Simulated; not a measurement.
Ag(CO)(SiH3) (CH3AgOSi). Charge 0, multiplicity 1. Geometry relaxed at PBE0-D4/def2-SVP.

```xyz
7

Ag   -0.505   -0.126    0.702
C    -1.724   -0.411    2.422
O    -2.366   -0.554    3.335
Si    0.891    0.210   -1.253
H     0.220   -0.179   -2.542
H     2.169   -0.581   -1.219
H     1.316    1.640   -1.446
```

In the def2 sets Ag takes a core potential; there is no spin–orbit coupling.

(1) Estimate the harmonic wavenumbers at RKS PBE0-D4/def2-SVP (unscaled). Is this a minimum?

Answers

(1) 32, 32, 234, 234, 238, 307, 438, 438, 862, 947, 947, 2176, 2178, 2178, 2291 cm⁻¹. Yes, no mode is imaginary beyond noise. Zero-point energy 80.9 kJ/mol. It took 33 s on 4 threads of Arm Neoverse V2 on a shared host.
